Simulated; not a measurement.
Reaction (atomization): `CC[O][Ge]([O]C)([O]C)[O]CC` → 6 C• + Ge• + 16 H• + 4 O•

Isolated molecules relaxed with PBE0-D4/def2-TZVP; ΔE leaves out vibrations. CCSD(T)/CBS adds triple-zeta CCSD(T) − MP2 to the extrapolated MP2 energy (def2 sets, frozen cores). This one scheme is used for every species, atoms too. Functionals use def2-TZVPP. Open shells (•) are unrestricted, without spin–orbit coupling. Spin–orbit coupling would lower the free atoms: a little for C, O; clearly for Ge. For Ge outer-core shells are correlated without core-valence functions, so the limit isn't a true one: a few kJ/mol of doubt a bond, and 10 to 20 or more in all where bonds break to atoms. Scalar relativity is left out up to krypton. Each species was taken in one conformer, which may not be the lowest.

**Question.** What is ΔE at CCSD(T)/CBS? (Estimate.)

**Answer.** The program gave: +109.69 eV.

**Question.** What do these levels give: PBE-D4, PBE0-D4, PBE-QIDH, r2SCAN, PBE0, MP2/def2-SVP, CCSD/def2-SVP, HF/def2-TZVPP, SCS-MP2/def2-TZVPP, CCSD/def2-TZVPP, MP2/def2-QZVPP, SCS-MP2/def2-QZVPP? (Best estimate.)

**Answer.** The calculation gave: PBE-D4 111.57, PBE0-D4 109.51, PBE-QIDH 108.84, r2SCAN 109.53, PBE0 108.94, MP2/def2-SVP 105.65, CCSD/def2-SVP 103.24, HF/def2-TZVPP 79.18, SCS-MP2/def2-TZVPP 108.36, CCSD/def2-TZVPP 105.55, MP2/def2-QZVPP 110.49, SCS-MP2/def2-QZVPP 110.06 eV.

Largest T1 diagnostic among the species: 0.012.

In def2-TZVPP, CCSD(T) changes the Hartree–Fock value by +27.98 eV (the triples alone add +1.62 eV) and MP2 changes it by +29.82 eV; breaking electron pairs costs correlation energy, which Hartree–Fock lacks. From r2SCAN to r2SCAN0 (25 % exact exchange), in def2-TZVPP and without D4, ΔE moves by −1.79 eV: exact exchange takes away binding that semilocal exchange gives to molecules.

For atomizations the MP2-based limit and the directly extrapolated one differ by several kJ/mol either way, and by 10 to 25 for some Ge, Se and Sn compounds, so smaller differences from it don't rank the levels.

Wall-clock times of runs on species here (27 atoms): PBE0-D4/def2-TZVPP single point, 2.3 s; PBE-D4/def2-TZVPP single point, 2.5 s; CCSD(T)/def2-SVP single point, 6 s; MP2/def2-QZVPP single point, 6.5 s; PBE0-D4/def2-TZVP relaxation, 12 s; CCSD(T)/def2-TZVPP single point, 80 s. They ran on one NVIDIA H100 GPU, with 11 threads (processor not recorded). The program was a development build.
